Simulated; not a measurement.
The multiplicity was assumed; other spin states weren't computed. def2 core potentials replace the inner electrons of Pt. The geometry has D4h symmetry (within 0.05 Å) and had no frequency check at the DFT level, so a distortion to lower symmetry isn't ruled out.

**Pt phthalocyanine (charge 0, multiplicity 1)**

All values below come from PBE0-D3(BJ)/def2-SVP // PBE-D3(BJ)/def2-SVP.

```yaml
HOMO: -5.51 eV
dipole_moment: 0.00 D
LUMO: -2.98 eV
HOMO–LUMO gap: 2.53 eV
charge on the central atom (Mulliken): 0.69 e
total_energy: -1783.6252 Ha
```

Bonded distances (Å): Pt1–N2 1.998, Pt1–N16 1.998, Pt1–N30 1.998, Pt1–N44 1.998, N2–C4 1.385, N2–C5 1.385, N3–C4 1.327, N3–C19 1.327, C4–C6 1.463, C5–C7 1.463, C5–N45 1.327, C6–C7 1.418, C6–C8 1.402, C7–C9 1.402, C8–C10 1.404, C8–H12 1.100, C9–C11 1.404, C9–H13 1.100, C10–C11 1.414, C10–H14 1.101, C11–H15 1.101, N16–C18 1.385, N16–C19 1.385, N17–C18 1.327, N17–C33 1.327, C18–C20 1.463, C19–C21 1.463, C20–C21 1.418, C20–C22 1.402, C21–C23 1.402, C22–C24 1.404, C22–H26 1.100, C23–C25 1.404, C23–H27 1.100, C24–C25 1.414, C24–H28 1.101, C25–H29 1.101, N30–C32 1.385, N30–C33 1.385, N31–C32 1.327, N31–C47 1.327, C32–C34 1.463, C33–C35 1.463, C34–C35 1.418, C34–C36 1.402, C35–C37 1.402, C36–C38 1.404, C36–H40 1.100, C37–C39 1.404, C37–H41 1.100, C38–C39 1.414, C38–H42 1.101, C39–H43 1.101, N44–C46 1.385, N44–C47 1.385, N45–C46 1.327, C46–C48 1.463, C47–C49 1.463, C48–C49 1.418, C48–C50 1.402, C49–C51 1.402, C50–C52 1.404, C50–H54 1.100, C51–C53 1.404, C51–H55 1.100, C52–C53 1.414, C52–H56 1.101, C53–H57 1.101. Angles (°): N2–Pt1–N16 90.0, N2–Pt1–N30 180.0, N2–Pt1–N44 90.0, N16–Pt1–N30 90.0, N16–Pt1–N44 180.0, N30–Pt1–N44 90.0, Pt1–N2–C4 125.1, Pt1–N2–C5 125.1, C4–N2–C5 109.8, C4–N3–C19 124.7, N2–C4–N3 127.5, N2–C4–C6 108.3, N3–C4–C6 124.2, N2–C5–C7 108.3, N2–C5–N45 127.5, C7–C5–N45 124.2, C4–C6–C7 106.8, C4–C6–C8 132.0, C7–C6–C8 121.1, C5–C7–C6 106.8, C5–C7–C9 132.0, C6–C7–C9 121.1, C6–C8–C10 117.7, C6–C8–H12 120.4, C10–C8–H12 121.9, C7–C9–C11 117.7, C7–C9–H13 120.4, C11–C9–H13 121.9, C8–C10–C11 121.2, C8–C10–H14 119.6, C11–C10–H14 119.2, C9–C11–C10 121.2, C9–C11–H15 119.6, C10–C11–H15 119.2, Pt1–N16–C18 125.1, Pt1–N16–C19 125.1, C18–N16–C19 109.8, C18–N17–C33 124.7, N16–C18–N17 127.5, N16–C18–C20 108.3, N17–C18–C20 124.2, N3–C19–N16 127.5, N3–C19–C21 124.2, N16–C19–C21 108.3, C18–C20–C21 106.8, C18–C20–C22 132.0, C21–C20–C22 121.1, C19–C21–C20 106.8, C19–C21–C23 132.0, C20–C21–C23 121.1, C20–C22–C24 117.7, C20–C22–H26 120.4, C24–C22–H26 121.9, C21–C23–C25 117.7, C21–C23–H27 120.4, C25–C23–H27 121.9, C22–C24–C25 121.2, C22–C24–H28 119.6, C25–C24–H28 119.2, C23–C25–C24 121.2, C23–C25–H29 119.6, C24–C25–H29 119.2, Pt1–N30–C32 125.1, Pt1–N30–C33 125.1, C32–N30–C33 109.8, C32–N31–C47 124.7, N30–C32–N31 127.5, N30–C32–C34 108.3, N31–C32–C34 124.2, N17–C33–N30 127.5, N17–C33–C35 124.2, N30–C33–C35 108.3, C32–C34–C35 106.9, C32–C34–C36 132.0, C35–C34–C36 121.1, C33–C35–C34 106.8, C33–C35–C37 132.0, C34–C35–C37 121.1, C34–C36–C38 117.7, C34–C36–H40 120.4, C38–C36–H40 121.9, C35–C37–C39 117.7, C35–C37–H41 120.4, C39–C37–H41 121.9, C36–C38–C39 121.2, C36–C38–H42 119.6, C39–C38–H42 119.2, C37–C39–C38 121.2, C37–C39–H43 119.6, C38–C39–H43 119.2, Pt1–N44–C46 125.1, Pt1–N44–C47 125.1, C46–N44–C47 109.8, C5–N45–C46 124.7, N44–C46–N45 127.5, N44–C46–C48 108.3, N45–C46–C48 124.2, N31–C47–N44 127.5, N31–C47–C49 124.2, N44–C47–C49 108.3, C46–C48–C49 106.8, C46–C48–C50 132.0, C49–C48–C50 121.1, C47–C49–C48 106.8, C47–C49–C51 132.0, C48–C49–C51 121.1, C48–C50–C52 117.7, C48–C50–H54 120.4, C52–C50–H54 121.9, C49–C51–C53 117.7, C49–C51–H55 120.4, C53–C51–H55 121.9, C50–C52–C53 121.2, C50–C52–H56 119.6, C53–C52–H56 119.2, C51–C53–C52 121.2, C51–C53–H57 119.6, C52–C53–H57 119.2.
Charge 0, spin multiplicity 1.
